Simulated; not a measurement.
The same path of Cl3GeH + H4Si (10 atoms, charge 0, multiplicity 1) was run twice with different band settings. Lost on the way: Ge1–H2, Si6–H10. Made: Ge1–Si6, H2–H10.

Level of theory: RKS PBE0-D4/def2-SVP.

Relaxed end points:

```xyz
10
Properties=species:S:1:pos:R:3
Ge 0.701 -0.068 -0.227
H 1.010 0.065 1.261
Cl 2.490 0.102 -1.386
Cl -0.643 1.472 -0.862
Cl -0.198 -1.958 -0.655
Si -3.128 0.079 1.447
H -3.225 -0.595 0.122
H -4.064 -0.572 2.413
H -3.473 1.525 1.318
H -1.733 -0.050 1.973
```

```xyz
10
Properties=species:S:1:pos:R:3
Ge -0.646 -0.222 -0.756
H 0.014 0.536 2.851
Cl 1.239 -0.005 0.267
Cl -0.706 1.294 -2.282
Cl -0.597 -2.130 -1.750
Si -2.518 -0.056 0.704
H -3.728 -0.285 -0.134
H -2.378 -1.107 1.749
H -2.520 1.311 1.293
H -0.423 0.666 3.462
```

Common settings: spring 5.0 eV/Å²; optimiser quadratic models (default); start path through a guess of the saddle point; force threshold 0.05 eV/Å; iteration limit 60; end points relaxed.

| run | movable images | climbing image |
| --- | --- | --- |
| 1 | 9 | yes |
| 2 | 6 | no |

(1) What does each run give, and how far can it be trusted?

Results:

(1) Run 1: converged after 20 iterations, highest image 3.261 eV above the first end. Neighbouring images differ by up to 2.5 eV, so the band resolves the path poorly. A vibrational analysis at the climbing image gives one clearly imaginary mode, 1630i cm⁻¹: a first-order saddle point.
Run 2: converged after 13 iterations, highest image 1.959 eV above the first end. Neighbouring images differ by up to 1.7 eV, so the band resolves the path poorly. No image climbed, so the highest image needn't sit at the top of the path. A band with more images between the same ends climbed to 3.26 eV, so this one has probably stepped over the top.
The orbitals stay closed-shell, which can raise the energy where a bond breaks towards radicals; this wasn't checked here.

Wall time of the runs: PBE0-D4/def2-SVP relaxation (2 runs, 10 atoms), 19 to 21 s each; PBE0-D4/def2-SVP vibrational analysis, 97 s; PBE0-D4/def2-SVP path search (2 runs, 10 atoms), 3.1 to 7.5 min each. They ran on 4 threads of Arm Neoverse V2. Launch command: `dft run input.yaml --threads 4 --pin off --max-ram 5120MiB --backend cpu --events-out ev --progress --plain --runs-dir out`. This isn't a like-for-like benchmark. The hosts were shared with other jobs. The program was a development build.
